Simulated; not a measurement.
Consider the formal exchange of groups at a C–Ga bond: `N=[CH][Ga]([F])[SiH3]` + `[CH3][AlH2]` → `[CH3][AlH][CH]=N` + `[F][GaH][SiH3]`.

Program: an electronic-structure code. Geometries: PBE0-D4/def2-TZVP. ΔE: electronic, gas phase. CBS: MP2 limit from def2 TZ/QZ plus the TZ coupled-cluster correction, frozen cores. This one scheme is used for every species. DFT in def2-TZVPP. B3LYP here is the variant with VWN-RPA as its local correlation; programs differ in this. For Ga outer-core shells are correlated without core-valence functions, which leaves a few kJ/mol of doubt a bond. Scalar relativity is left out up to krypton. One conformer a species, not always the lowest.

`N=[CH][Ga]([F])[SiH3]`:

```xyz
10

N     1.072    1.806    1.448
C    -0.115    1.364    1.522
Ga   -0.849   -0.056    0.335
F    -2.531   -0.479    0.660
Si    0.224   -1.258   -1.458
H     1.611    1.348    0.708
H    -0.748    1.813    2.296
H     1.643   -0.836   -1.606
H    -0.491   -0.986   -2.733
H     0.185   -2.716   -1.173
```

`[CH3][AlH2]`:

Z-matrix (Å, degrees):
```
C
Al 1 1.950
H 1 1.093 2 112.5
H 1 1.093 2 112.6 3 123.1
H 1 1.097 2 109.5 3 -118.4
H 2 1.590 1 120.6 3 29.8
H 2 1.590 1 120.6 3 -151.5
```

`[CH3][AlH][CH]=N`:

Z-matrix (Å, degrees):
```
C
Al 1 1.942
H 1 1.095 2 111.2
H 1 1.092 2 111.0 3 -120.7
H 1 1.095 2 111.3 3 118.4
C 2 1.985 1 118.8 3 120.0
H 2 1.593 1 122.8 3 -60.0
N 6 1.278 2 115.1 1 0.9
H 6 1.104 2 124.7 1 -179.2
H 8 1.025 6 112.2 2 179.9
```

`[F][GaH][SiH3]`:

```xyz
7

F    -2.200   -0.655    1.104
Ga   -0.721    0.310    1.087
Si    0.671   -0.154   -0.820
H    -0.625    1.272    2.318
H    -0.062    0.203   -2.065
H     1.935    0.627   -0.767
H     1.002   -1.604   -0.856
```

| level | ΔE (kcal/mol) | difference from CCSD(T)/CBS |
| --- | --- | --- |
| PBE-D4 | -1.0 | 0.5 |
| r2SCAN-D4 | -1.5 | 0.0 |
| PBE0-D4 | -1.6 | -0.1 |
| ωB97X-V | -2.0 | -0.5 |
| B3LYP | -1.9 | -0.4 |
| HF/def2-TZVPP | -2.6 | -1.1 |
| MP2/def2-TZVPP | -1.0 | 0.5 |
| MP2/def2-QZVPP | -1.3 | 0.2 |
| HF/CBS(def2) | -2.9 | -1.4 |
| MP2/CBS(def2) | -1.3 | 0.2 |
| CCSD(T)/CBS | -1.5 | 0 |

Largest T1 diagnostic among the species: 0.015.

In def2-TZVPP, CCSD(T) changes the Hartree–Fock value by +1.4 kcal/mol (the triples alone add +0.3 kcal/mol) and MP2 changes it by +1.6 kcal/mol.

CCSD(T)/CBS has its own doubt, a few kJ/mol and more with outer-core shells, so smaller differences from it don't rank the levels.

Wall times of runs on species here (7 to 10 atoms): PBE-D4/def2-TZVPP single point (4 runs), 1.3 to 2.6 s each on 2 to 4 threads; r2SCAN-D4/def2-TZVPP single point (4 runs), 2.3 to 5 s each on 2 to 4 threads; wB97X-V/def2-TZVPP single point (4 runs), 3.4 to 8 s each on 2 to 4 threads; PBE0-D4/def2-TZVP relaxation (4 runs), 4.3 to 63 s each on 2 to 4 threads; CCSD(T)/def2-TZVPP single point (4 runs), 6 s to 3.4 min each on 2 to 4 threads; CCSD(T)/def2-QZVPP single point, 6.2 min on 2 threads. The processor was Arm Neoverse V2 (where recorded). Some hosts were shared with other jobs. The program was a development build.
